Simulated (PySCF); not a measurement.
Spectra and structures to be paired. The calculation used TDDFT PBE0/def2-SVPD, vertical, gas phase, core orbitals frozen in the response (PySCF). Geometries: PBE0-D3(BJ)/def2-SVP; one conformer of each isolated species. Triplets are in the Tamm–Dancoff approximation. Relativistic effects are left out although some hold elements past zinc.

A. `C=C/N=C\C`
B. `[CH3][Ge]([CH3])([CH3])[C]1=CC=CC=C1`
C. `CC[B@@H-](C)[NH2+]C`
D. `CC1=N[C@H]1C`

Lowest singlet levels (six at most, fewer where fewer were computed) with oscillator strengths:

1. 5.38 eV (f 0.000); 5.99 eV (f 0.073); 6.32 eV (f 0.010); 6.40 eV (f 0.001); 6.65 eV (f 0.021); 6.76 eV (f 0.669); T1 4.03 eV
2. 6.16 eV (f 0.013); 6.48 eV (f 0.001); 7.14 eV (f 0.003); 7.21 eV (f 0.064); 7.43 eV (f 0.030); 7.49 eV (f 0.031)
3. 5.28 eV (f 0.000); 6.88 eV (f 0.019); 7.16 eV (f 0.072); 7.67 eV (f 0.009); 7.70 eV (f 0.003); 7.73 eV (f 0.031); T1 4.55 eV
4. 4.45 eV (f 0.036); 6.15 eV (f 0.060); 6.35 eV (f 0.036); 6.55 eV (f 0.180); 7.03 eV (f 0.049); 7.13 eV (f 0.016); T1 3.49 eV

Question: Which spectrum belongs to which structure?

Answer: 1 = B, 2 = C, 3 = D, 4 = A.
- A: S1 at 4.45 eV, HOMO→LUMO (89%); Löwdin shares by element: HOMO carbon 54% or more, nitrogen 32%; LUMO carbon 52% or more, nitrogen 26% (atoms not listed hold the other 22%); HOMO -6.52 and LUMO -0.59 eV.
- B: S1 at 5.38 eV, HOMO→LUMO+1 (50%), HOMO-1→LUMO (49%); Löwdin shares by element: HOMO carbon 64% or more (atoms not listed hold the other 36%); LUMO carbon 65% or more (atoms not listed hold the other 35%); HOMO -7.13 and LUMO -0.38 eV.
- C: S1 at 6.16 eV, HOMO→LUMO (98%); Löwdin shares by element: HOMO carbon 33% or more, boron 27%, hydrogen 15% or more (atoms not listed hold the other 25%); LUMO hydrogen 28% or more, carbon 16% or more, boron 12% (atoms not listed hold the other 44%); HOMO -7.12 and LUMO 0.06 eV.
- D: S1 at 5.28 eV, HOMO→LUMO (99%); Löwdin shares by element: HOMO carbon 49% or more, nitrogen 38%; LUMO carbon 50% or more, nitrogen 38%; HOMO -7.34 and LUMO -0.08 eV.
B and D have S1 within 0.10 eV of each other; their strongest listed levels stand at 6.76 eV (f 0.669) and 7.16 eV (f 0.072).

Timing: 4 timed runs behind this (TDDFT PBE0/def2-SVPD; inputs of 12 to 24 atoms) needed 26 s to 3.4 min of wall time each, on one thread of Arm Neoverse V1 (where recorded). Some hosts were shared with other jobs, which can slow a run.
